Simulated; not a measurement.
Program: an electronic-structure code. Geometries: PBE0-D4/def2-TZVP. ΔE: electronic, gas phase. CCSD(T)/CBS is the MP2 limit (def2-TZVPP, def2-QZVPP) plus CCSD(T) − MP2 in def2-TZVPP, frozen cores. This one scheme is used for every species. DFT in def2-TZVPP. B3LYP here is the variant with VWN-RPA as its local correlation; programs differ in this. For Se outer-core shells are correlated without core-valence functions, which leaves a few kJ/mol of doubt a bond. Scalar relativity is left out up to krypton. One conformer a species, not always the lowest.

`C[Se]CO` + `BN` → `BNCO` + `C[SeH]`  (substitution at a C–Se bond)

(1) Is it downhill or uphill in electronic energy at CCSD(T)/CBS, and by how much? (Estimate.)

(2) What do these levels give: PBE-D4, r2SCAN-D4, ωB97M-V, PBE, B3LYP, HF/def2-TZVPP, SCS-MP2/def2-TZVPP, HF/def2-QZVPP, MP2/def2-QZVPP, SCS-MP2/def2-QZVPP, MP2/CBS(def2), CCSD/CBS(def2)? (Best estimate.)

Largest T1 diagnostic among the species: 0.012.

## Answers

(1) The calculation gave: Uphill: ΔE = +0.13 eV.

(2) The program gave: PBE-D4 0.17, r2SCAN-D4 0.15, ωB97M-V 0.11, PBE 0.15, B3LYP 0.10, HF/def2-TZVPP -0.02, SCS-MP2/def2-TZVPP 0.12, HF/def2-QZVPP -0.02, MP2/def2-QZVPP 0.18, SCS-MP2/def2-QZVPP 0.14, MP2/CBS(def2) 0.19, CCSD/CBS(def2) 0.11 eV.

From PBE to PBE0 (25 % exact exchange), in def2-TZVPP and without D4, ΔE moves by −0.04 eV. In def2-TZVPP, CCSD(T) changes the Hartree–Fock value by +0.12 eV (the triples alone add +0.03 eV) and MP2 changes it by +0.18 eV.

Wall-clock times of runs on species here (6 to 10 atoms): PBE-D4/def2-TZVPP single point (4 runs), 0.7 to 2.7 s each on 2 to 4 threads; B97M-V/def2-TZVPP single point (3 runs), 1.8 to 9.5 s each on 2 threads; CCSD(T)/def2-QZVPP single point, 18 s on 2 threads; CCSD(T)/def2-TZVPP single point (4 runs), 2.1 s to 2.3 min each on 2 to 4 threads. They ran on Arm Neoverse V1 or Arm Neoverse V2 (where recorded). Some hosts were shared, so the times are rough. The program was a development build.
